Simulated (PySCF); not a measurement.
**Mayer bond orders and bond lengths**

Compound: C2H9NO2Si2.
SMILES with atom numbers: `[CH2:1]=[CH:2][O:3][Si@:4]([NH2:5])([OH:6])[SiH3:7]` (hydrogens: H8, H9 on C1; H10 on C2; H11, H12 on N5; H13 on O6; H14, H15, H16 on Si7)

Structure used (GFN2-xTB), in Å, numbered top down from 1:
```
atom  x, y, z in Å
C1     2.4342   -0.2459   -0.0426
C2     1.6958   -0.6492    0.9766
O3     0.3621   -0.7753    0.9995
Si4   -0.7900   -0.3504   -0.0983
N5    -2.1539   -0.9261    0.7963
O6    -0.7043   -1.1995   -1.4886
Si7   -0.6416    1.8232   -0.8212
H8     1.9946    0.0259   -0.9857
H9     3.5023   -0.1837    0.0453
H10    2.1398   -0.9323    1.9257
H11   -3.0636   -0.8032    0.3851
H12   -2.1947   -0.7188    1.7800
H13   -0.7529   -2.1539   -1.4809
H14    0.0875    2.6765    0.1299
H15    0.0450    1.9839   -2.1085
H16   -1.9677    2.4378   -0.9826
```

Bond orders from the PBE0/pcSseg-1 density (PySCF). One conformer (not necessarily the lowest) at the GFN2-xTB geometry, without solvent, vibrations or thermal averaging.

Q: Where do the orders between heavy atoms depart from those drawn in the SMILES?

A: The largest departure is 0.119, at O3–Si4 (drawn single, 0.881) and Si4–Si7 (drawn single, 0.883).

Q: Give the Mayer order of every bond between heavy atoms, beside its length.

A: 
```csv
bond,drawn as,length (Å),Mayer order
C1–C2,double,1.322,1.921
C2–O3,single,1.340,1.005
O3–Si4,single,1.647,0.881
Si4–N5,single,1.730,1.030
Si4–O6,single,1.631,1.051
Si4–Si7,single,2.295,0.883
```

By pair of heavy elements: O–Si: lowest O3–Si4 (0.881, 1.647 Å), highest Si4–O6 (1.051, 1.631 Å).

Q: And the bonds to hydrogen?

A: C–H: 0.94 to 0.97 (3 bonds); H–N: 0.95 (2 bonds); H–O: 0.93 (1 bond); H–Si: 0.93 (3 bonds).

Q: Sum the orders of all bonds at each heavy atom with more than one neighbour and set the sums beside the valence in the SMILES.

A: C1 3.811 (drawn 4), C2 3.897 (drawn 4), O3 1.886 (drawn 2), Si4 3.845 (drawn 4), N5 2.927 (drawn 3), O6 1.979 (drawn 2), Si7 3.673 (drawn 4). Orders between atoms that aren't bonded are not in these sums.

The Mayer order sums products of elements of PS (density times overlap matrix) between the two atoms' basis functions, so it depends on the basis set.

The PBE0/pcSseg-1 NMR shielding run behind this (16 atoms in its input) took 32 s (wall time) on one thread of Arm Neoverse V1, with a peak memory of 0.82 GiB. The host was shared with other jobs, which can slow a run.
